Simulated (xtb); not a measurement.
xtb input:

```bash
xtb mol.xyz --gfn 2 --sp --chrg 1 --uhf 0
```
mol.xyz:
```
2

F     -0.00000000    -0.00000000    -1.31682833
Ge     0.00000000     0.00000000     0.37035797
```

Task: Which total energy does the run end on?

Result: -6.21482 Eh (GFN2-xTB).
